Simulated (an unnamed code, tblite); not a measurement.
Forces on NiH2(CO)2 (C2H2NiO2) at its PBE0-D4/def2-SVP geometry. Total charge 0; singlet.

The xTB rows come from tblite. The restricted singlet is unstable towards broken spin symmetry in Hartree–Fock (as tested in another run); at PBE-D4/def2-TZVP this wasn't settled. In the singlet, H6 and H7 lie 0.87 Å apart (atoms count from 1), so H2 has formed as a molecule.

GFN1-xTB (tblite), largest force 1.43 eV/Å:

```xyz
7
positions Å, forces eV/Å
C     0.111   -1.630    0.112    0.490    0.092    0.099
C    -1.230    1.033   -0.316    0.356    0.358    0.056
Ni    0.231    0.123    0.042   -0.863   -0.460   -0.158
O    -0.049   -2.761    0.140   -0.129    0.309   -0.044
O    -2.221    1.550   -0.554    0.171   -0.287    0.052
H     1.386    1.225    0.227    0.625   -1.270    0.201
H     1.772    0.459    0.350   -0.649    1.257   -0.206
```

GFN2-xTB (tblite), largest force 2.25 eV/Å:

```
C 0.014 -1.143 0.065
C -0.899 0.671 -0.227
Ni 0.879 0.469 0.161
O -0.004 0.571 -0.032
O 0.451 -0.332 0.113
H -1.216 1.858 -0.358
H 0.776 -2.094 0.278
```

PBE-D4/def2-TZVP (unnamed code), largest force 1.19 eV/Å:

```
C 0.166 0.761 -0.006
C 0.700 -0.299 0.164
Ni 0.021 0.011 0.004
O -0.157 -1.184 0.031
O -1.031 0.551 -0.248
H 0.151 0.080 0.028
H 0.150 0.080 0.027
```

Wall time with 7 atoms in the input: PBE-D4/def2-TZVP single point in the unnamed code, 3.2 s on 2 threads, on Arm Neoverse V1. The hosts were shared, so the times are rough. The unnamed code was a development build.
